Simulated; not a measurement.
The numbers below are computed, except where a source is named.
Sm, configuration [Xe] 4f6 6s2 (the NIST ground configuration).

Level of theory: Dirac Kohn-Sham, exchange-only PBE, spin-unpolarised, spherical densities, finite nucleus; open shells fill j = l - 1/2 first; Fermi nuclear charge, rms radius 5.0819 fm (a radial shooting solver on a logarithmic mesh with Libxc functionals).

Energy parts (eV):
total: -283826.54
kinetic: 307807.12
electron-nucleus: -695603.02
Hartree: 110306.07
exchange: -6336.71

Orbitals (lengths in bohr, moments of r in powers of bohr; r(max) is where P^2 peaks; r(90%) holds 90 % of the orbital's charge):
orbital,occ.,eigenvalue (eV),r(max),<r>,r(90%)
1s1/2,2,-46626.25,0.01449,0.02274,0.0411
2s1/2,2,-7614.575,0.08231,0.09649,0.150
2p1/2,2,-7218.030,0.06236,0.08073,0.133
2p3/2,4,-6615.128,0.06800,0.08735,0.142
3s1/2,2,-1666.956,0.2339,0.2546,0.374
3p1/2,2,-1496.209,0.2209,0.2442,0.367
3p3/2,4,-1374.146,0.2329,0.2569,0.385
3d3/2,4,-1077.860,0.1857,0.2286,0.357
3d5/2,6,-1051.345,0.1891,0.2326,0.362
4s1/2,2,-330.0944,0.5398,0.5792,0.832
4p1/2,2,-264.6340,0.5456,0.5934,0.864
4p3/2,4,-237.8338,0.5712,0.6224,0.906
4d3/2,4,-130.1076,0.5829,0.6651,1.00
4d5/2,6,-125.3223,0.5912,0.6755,1.02
5s1/2,2,-42.1091,1.262,1.413,2.04
5p1/2,2,-24.6555,1.382,1.600,2.36
5p3/2,4,-21.1498,1.460,1.700,2.51
6s1/2,2,-2.9984,3.668,4.440,6.67
4f5/2,6,-1.5648,0.6114,1.024,1.81
4f7/2,0,-1.0315,0.6167,1.052,1.87

The highest occupied level is 4f5/2 at -1.565 eV. Summed over all electrons, <r^2> = 87.73 bohr^2, which gives a Langevin (diamagnetic) susceptibility term of -69.5 x 10^-6 cm^3/mol.

Run on one thread of a shared host, so times are rough (Arm Neoverse N1): 0.28 s of CPU time, 0.28 s wall, 23 iterations on 2440 mesh points.
